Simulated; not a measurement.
Values are calculated unless marked as measured or tabulated.
Isoelectronic series with 54 electrons, each ion in its NIST ground configuration. Level of theory: Dirac Kohn-Sham, LDA (Slater exchange, Perdew-Wang correlation), spin-unpolarised, spherical densities, point nucleus; open shells fill j = l - 1/2 first (a radial shooting solver on a logarithmic mesh with Libxc functionals). Total energies (hartree) and orbital eigenvalues (eV):

| ion | configuration | E (hartree) | 4d5/2 | 4d3/2 |
|---|---|---|---|---|
| Xe | [Xe] | -7444.32592 | -58.5666 | -60.5626 |
| Pr5+ | [Xe] | -9230.8395 | -181.8555 | -185.6773 |
| Gd10+ | [Kr] 4d10 4f5 5s2 5p1 | -11244.6239 | -309.1799 | -315.1781 |
| Tm15+ | [Kr] 4d10 4f8 | -13497.4505 | -486.4214 | -495.6288 |
| W20+ | [Kr] 4d10 4f8 | -15999.2915 | -731.4953 | -745.5968 |
| Au25+ | [Kr] 4d10 4f8 | -18759.8945 | -1021.848 | -1042.595 |
| Po30+ | [Kr] 4d10 4f8 | -21794.4914 | -1356.499 | -1386.005 |
| Ac35+ | [Kr] 4d10 4f8 | -25122.1189 | -1735.014 | -1775.804 |
| Pu40+ | [Kr] 4d10 4f8 | -28766.8647 | -2157.199 | -2212.253 |
| Es45+ | [Kr] 4d10 4f8 | -32759.8371 | -2622.979 | -2695.781 |

Run times: 10 timed runs behind this took 0.11 to 0.14 s of wall time each (median 0.12 s), on one thread (processor not recorded).
